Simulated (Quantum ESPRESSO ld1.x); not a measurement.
Species: Pa. Configuration: [Rn] 5f2 6d1 7s2.

All-electron calculation, non-relativistic Kohn-Sham, LDA (Slater exchange, Perdew-Wang correlation), spin-polarised, spherical densities, point nucleus; open shells are filled with parallel spins first; relativity is left out, which matters for an element this heavy. Program: ld1.x of Quantum ESPRESSO 7.5.

Energy parts (eV):
part                       energy
total                  -680319.57
kinetic                 680127.75
electron-nucleus      -1614219.71
Hartree                 265132.91
exchange-correlation    -11360.51

Orbitals (lengths in bohr, moments of r in powers of bohr; r(max) is where P^2 peaks):
| orbital | occ. | eigenvalue (eV) | r(max) | <r> | <r^4> |
|---|---|---|---|---|---|
| 1s down | 1 | -98133.2 | 0.011 | 0.01663 | 3.432e-07 |
| 1s up | 1 | -98133.2 | 0.011 | 0.01663 | 3.432e-07 |
| 2s up | 1 | -16976.3 | 0.060 | 0.06961 | 0.00005380 |
| 2s down | 1 | -16976.3 | 0.060 | 0.06961 | 0.00005380 |
| 2p up | 3 | -16421.2 | 0.046 | 0.05870 | 0.00003335 |
| 2p down | 3 | -16421.1 | 0.046 | 0.05870 | 0.00003335 |
| 3s up | 1 | -4257.69 | 0.162 | 0.1735 | 0.001739 |
| 3s down | 1 | -4257.46 | 0.162 | 0.1735 | 0.001739 |
| 3p up | 3 | -3986.08 | 0.151 | 0.1646 | 0.001510 |
| 3p down | 3 | -3985.87 | 0.151 | 0.1646 | 0.001509 |
| 3d up | 5 | -3477.08 | 0.118 | 0.1427 | 0.0009664 |
| 3d down | 5 | -3476.91 | 0.118 | 0.1427 | 0.0009663 |
| 4s up | 1 | -1062.96 | 0.354 | 0.3715 | 0.03415 |
| 4s down | 1 | -1062.83 | 0.354 | 0.3714 | 0.03413 |
| 4p up | 3 | -938.296 | 0.351 | 0.3711 | 0.03523 |
| 4p down | 3 | -938.153 | 0.351 | 0.3710 | 0.03522 |
| 4d up | 5 | -705.653 | 0.337 | 0.3678 | 0.03699 |
| 4d down | 5 | -705.492 | 0.337 | 0.3678 | 0.03697 |
| 4f up | 7 | -383.842 | 0.287 | 0.3562 | 0.03903 |
| 4f down | 7 | -383.624 | 0.287 | 0.3561 | 0.03897 |
| 5s up | 1 | -230.658 | 0.733 | 0.7713 | 0.6176 |
| 5s down | 1 | -229.733 | 0.727 | 0.7706 | 0.6153 |
| 5p up | 3 | -182.967 | 0.757 | 0.8059 | 0.7564 |
| 5p down | 3 | -181.984 | 0.751 | 0.8050 | 0.7533 |
| 5d up | 5 | -100.035 | 0.813 | 0.9023 | 1.285 |
| 5d down | 5 | -98.9308 | 0.813 | 0.9011 | 1.279 |
| 6s up | 1 | -35.5032 | 1.57 | 1.717 | 15.57 |
| 6s down | 1 | -34.3658 | 1.57 | 1.722 | 15.81 |
| 6p up | 3 | -22.2006 | 1.72 | 1.935 | 26.46 |
| 6p down | 3 | -21.1558 | 1.72 | 1.945 | 27.20 |
| 5f up | 2 | -9.1263 | 1.04 | 1.369 | 10.98 |
| 5f down | 0 | -7.9127 | 1.04 | 1.378 | 11.71 |
| 6d up | 1 | -4.1768 | 2.34 | 2.971 | 196.1 |
| 7s up | 1 | -3.6677 | 4.00 | 4.625 | 880.0 |
| 6d down | 0 | -3.4786 | 2.36 | 3.088 | 242.6 |
| 7s down | 1 | -3.3537 | 4.13 | 4.777 | 1010 |

The highest occupied level is 7s down at -3.354 eV. The configuration is held as typed, so some empty levels lie below it. Summed over all electrons, <r^2> = 117.0 bohr^2, which gives a Langevin (diamagnetic) susceptibility term of -92.7 x 10^-6 cm^3/mol. For comparison, the ionisation energy in NIST's Atomic Spectra Database is 5.9 eV (semi-empirical). In exact Kohn-Sham theory the highest level is minus the ionisation energy, but local and semilocal functionals leave it too shallow, through self-interaction and a potential that decays too fast; potentials with the right tail come closer. Spin moment in Bohr magnetons: 3.

The calculation behind this needed 1.2 s (wall time) on one thread (processor not recorded).
